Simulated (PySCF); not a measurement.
C7H13NO.
SMILES with atom numbers: `[CH2:1]=[CH:2][C:3](=[O:4])[N:5]([CH3:6])[CH:7]([CH3:8])[CH3:9]` (hydrogens: H10, H11 on C1; H12 on C2; H13, H14, H15 on C6; H16 on C7; H17, H18, H19 on C8; H20, H21, H22 on C9)

Method: PBE0-D3(BJ)/def2-SVP geometry optimisation, gas phase (PySCF 2.14.0).

Q: List the bond lengths, angles and torsions at this level.

A: 
```tsv
bond	length (pm)
C1=C2	133.4
C2–C3	149.6
C3=O4	122.1
C3–N5	137.0
N5–C6	144.4
N5–C7	146.2
C7–C8, C7–C9	152.4
C1–H10	109.2
C1–H11	109.4
C2–H12	109.2
C6–H13, C6–H14, C6–H15	110.0
C7–H16	109.9
C8–H17 and 5 like bonds	110.1
```

Bonds in one row agree within 1 pm and their mean is given. A selection of angles:
```tsv
angle	degrees
C1–C2–C3	119.5
C2–C3–O4	120.5
C2–C3–N5	117.3
O4–C3–N5	122.2
C3–N5–C6	123.9
C3–N5–C7	117.8
C6–N5–C7	118.4
N5–C7–C8	111.5
C8–C7–C9	112.7
```

Dihedral angles: C1–C2–C3–O4 5° (synperiplanar); C2–C3–N5–C6 5° (synperiplanar); C3–N5–C7–C8 124° (anticlinal). The mirror-image conformer, all signs reversed, is as good.

The 3 C–N bonds span 1.370 Å (C3–N5, drawn single) to 1.462 Å (N5–C7, drawn single), a spread of 0.092 Å. The C–C distances run from 1.334 Å (C1=C2, drawn double) to 1.524 Å (C7–C9, drawn single), a spread of 0.190 Å. Of the pairs four or more bonds apart, O4···H16 is among the closest relative to their van der Waals radii: 2.14 Å, 79 % of the sum of Bondi's values. N5 (amide nitrogen) is planar (angles 123.9°, 118.4° and 117.8°, sum 360.0°, 0.00 Å off the plane of its three neighbours).

Point group: C1 (no symmetry element, even within 0.4 Å). No frequency check. The numbers are those of one conformer.

Timing: the PBE0-D3(BJ)/def2-SVP geometry optimisation behind this (22 atoms in its input) took 7.4 min of wall time on one thread (processor not recorded).
